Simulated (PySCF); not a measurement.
The aim was a calculation of Cl, charge -1, singlet with CCSD/6-31G (PySCF).

Here is a job for PySCF.
```python
from pyscf import gto, scf, cc

mol = gto.Mole()
mol.atom = '''
    Cl    0.000000    0.000000    0.000000
'''
mol.basis = '6-31g'
mol.charge = -1
mol.spin = 1
mol.verbose = 4
mol.build()

mf = scf.RHF(mol)
mf.kernel()

mycc = cc.CCSD(mf)
mycc.kernel()
print('E(CCSD) = %.10f' % mycc.e_tot)
mf.analyze()
```

Output, abridged:

```
Traceback (most recent call last):
  File "input.py", line 11, in <module>
  File "site-packages/pyscf/gto/mole.py", line 2604, in build
  File "site-packages/pyscf/gto/mole.py", line 2392, in nelec
RuntimeError: Electron number 18 and spin 1 are not consistent
Note mol.spin = 2S = Nalpha - Nbeta, not 2S+1
```

### Question
Find the mistake and give the fix.

### Answer
spin was given the multiplicity 2S+1, but PySCF reads 2S. The program stops before any SCF cycle: `RuntimeError: Electron number 18 and spin 1 are not consistent`. Mend: spin=0.
```diff
 mol.charge = -1
-mol.spin = 1
+mol.spin = 0
 mol.build()
```
The mended run converges to -459.57441 Eh.
